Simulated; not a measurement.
Species: the berkelium ion Bk39+. Configuration: [Kr] 4d10 4f12 (the NIST ground configuration). All-electron calculation, non-relativistic Kohn-Sham, LB94 model potential, spin-polarised, spherical densities, point nucleus; open shells are filled with parallel spins first (spin-orbit coupling, left out, can overturn this in heavy ions); relativity is left out, which matters for an element this heavy. Program: a radial shooting solver on a logarithmic mesh with Libxc functionals.

Radial electron density D(r) = 4 pi r^2 rho(r):

| r (bohr) | D(r) (e/bohr) | spin D(r) |
|---|---|---|
| 0.0006575 | 3.152 | -0.00000435 |
| 0.0008358 | 4.921 | -0.00000679 |
| 0.001071 | 7.721 | -0.0000106 |
| 0.001362 | 11.79 | -0.0000163 |
| 0.001731 | 17.74 | -0.0000244 |
| 0.0022 | 26.18 | -0.0000360 |
| 0.00282 | 38.14 | -0.0000523 |
| 0.003585 | 53.18 | -0.0000728 |
| 0.004557 | 71.28 | -0.0000974 |
| 0.005793 | 90.95 | -0.000124 |
| 0.007364 | 109.2 | -0.000151 |
| 0.009437 | 122.3 | -0.000177 |
| 0.012 | 126.1 | -0.000207 |
| 0.01525 | 122.0 | -0.000261 |
| 0.01939 | 117.2 | -0.000351 |
| 0.02484 | 123.9 | -0.000354 |
| 0.03158 | 146.8 | 0.000566 |
| 0.04015 | 173.4 | 0.00604 |
| 0.05104 | 180.6 | 0.0298 |
| 0.06489 | 164.9 | 0.117 |
| 0.08315 | 155.8 | 0.411 |
| 0.1057 | 170.8 | 1.17 |
| 0.1344 | 170.5 | 2.73 |
| 0.1708 | 133.5 | 5.07 |
| 0.2189 | 112.2 | 7.23 |
| 0.2783 | 121.4 | 7.38 |
| 0.3538 | 98.82 | 5.17 |
| 0.4497 | 45.12 | 2.31 |
| 0.5717 | 10.25 | 0.586 |
| 0.7326 | 0.9330 | 0.0660 |
| 0.9314 | 0.03367 | 0.00305 |

D(r) has 4 maxima, at r = 0.0117, 0.0483, 0.120, 0.283 bohr, and minima at 0.0199, 0.0799, 0.215 bohr, inside which lie 1.91, 11.53, 31.57 electrons.

Time and hardware: the calculation behind this took 0.21 s of wall time on one thread (processor not recorded).
